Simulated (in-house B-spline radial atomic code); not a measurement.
Ionisation energies with and without relativity, with size and susceptibility from the Dirac run. Dirac energy differences include first-order Breit, QED and recoil terms. NIST's values go from ground level to ground level; the uncertainty of those that are theory runs from under 0.1 % in few-electron ions to several per cent in heavy many-electron ones. Computed with a B-spline radial code for spherical atoms: non-relativistic Hartree-Fock and Dirac-Hartree-Fock, averages of the configuration (point nuclei without relativity, finite nuclei with it).

For ions that NIST doesn't list, the configuration is carried over from the isoelectronic series.

Some pairs differ by more than the removed electron.

```tsv
ion	configuration	configuration after	ionisation non-relativistic (eV)	ionisation Dirac Breit and QED (eV)	tabulated value (eV)	tabulated kind	radius at density 0.001 (bohr)	diamagnetic susceptibility (10⁻⁶ cm³/mol)
Al+	[Ne] 3s2	[Ne] 3s1	17.523	17.551	18.82855	measured	3.938	-13.641
Sc+	[Ar] 3d1 4s1	[Ar] 3d1	12.017	12.076	12.79977	measured	4.299	-24.122
Ge+	[Ar] 3d10 4s2 4p1	[Ar] 3d10 4s2	15.151	15.142	15.93461	measured	3.987	-22.57
Mo+	[Kr] 4d5	[Kr] 4d4	13.963	13.706	16.16	semi-empirical	3.949	-30.593
Rh+	[Kr] 4d8	[Kr] 4d7	17.752	17.407	18.08	semi-empirical	3.673	-28.589
Ag+	[Kr] 4d10	[Kr] 4d9	20.307	19.895	21.4844	measured	3.509	-27.24
Er+	[Xe] 4f12 6s1	[Xe] 4f12	10.341	11.017	11.916	semi-empirical	4.44	-42.318
Hf+	[Xe] 4f14 5d1 6s2	[Xe] 4f14 5d2	10.322	13.584	14.61	tabulated theory	4.676	-46.43
W+	[Xe] 4f14 5d4 6s1	[Xe] 4f14 5d4	12.567	14.080	16.37	semi-empirical	4.339	-42.854
Re+	[Xe] 4f14 5d5 6s1	[Xe] 4f14 5d5	12.941	14.636	16.6	semi-empirical	4.262	-42.484
Bh+	[Rn] 5f14 6d4 7s2	[Rn] 5f14 6d4 7s1	12.592	16.694	17.5	semi-empirical	4.424	-57.591
Hs+	[Rn] 5f14 6d5 7s2	[Rn] 5f14 6d5 7s1	12.922	17.543	18.2	semi-empirical	4.344	-57.212
Og+	[Rn] 5f14 6d10 7s2 7p5	[Rn] 5f14 6d10 7s2 7p4	17.750	19.439	-	-	4.524	-67.097
```

Cost: 52 timed runs behind this took 0.03 to 2.7 s of wall time each (median 0.5 s), on one thread (processor not recorded).
